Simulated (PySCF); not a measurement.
## What settings do to a single point of TaF4

The sound run of TaF4 (doublet) uses PySCF 2.14.0, UKS r2SCAN, Ta def2-SVP with ECP60, F def2-SVP; non-relativistic Hamiltonian with scalar-relativistic core potentials where named; density fitting; no spin-orbit coupling, grid (50, 194), threshold 1e-8 Eh and 55 cycles, at the relaxed geometry:

```xyz
5

Ta    0.0000    0.0000    0.0000
F     1.7686    0.0000   -0.6226
F     0.0000    1.7686    0.6226
F    -1.7686    0.0000   -0.6226
F     0.0000   -1.7686    0.6226
```

There Ta1 has a Mulliken charge of 1.27 e and the dipole about the centre of mass is 0.00 D. Each run below changes one thing and starts from free metal ions and neutral atoms unless it says otherwise; with 55 cycles, smearing, a level shift and second-order steps follow where DIIS fails, and their cycles count. Energy shifts count from the sound run.

| change | outcome | cycles | energy shift (eV) | largest force component (eV/Å) | charge on Ta1 (e) | dipole about the centre of mass (D) |
| --- | --- | --- | --- | --- | --- | --- |
| grid (99, 590) | converged | 8 | -0.0226 | 0.01 | 1.27 | 0.00 |
| all coordinates × 1.12 | converged | 9 | 2.47 | 4.35 | 1.42 | 0.00 |
| F5 put 0.8 Å from Ta1, limit 72 cycles | converged | 11 | 189.31 | 944.80 | -0.31 | 7.23 |
| threshold 0.001 | converged | 6 | 0.0000 | 0.01 | 1.27 | 0.00 |

How does the run with this change end: charge changed by +5, spin kept, limit 91 cycles?

outcome refused.

Unsound on purpose, so not properties of the compound: F5 put 0.8 Å from Ta1, limit 72 cycles.

Started from ions, an open shell can land on another state than the sound run's, and that then enters the shifts.

Forces carry noise of the integration grid, about 0.01 to 0.03 eV/Å.

No frequency check is given that shows the relaxed geometry to be a minimum. Open shells may have lower solutions than the one found.

Run times: 6 of the runs behind this (PySCF; inputs of 5 atoms) took 3.6 to 25 s of wall time each (median 8.4 s), on 2 threads of Arm Neoverse V1. The hosts were shared with other jobs.
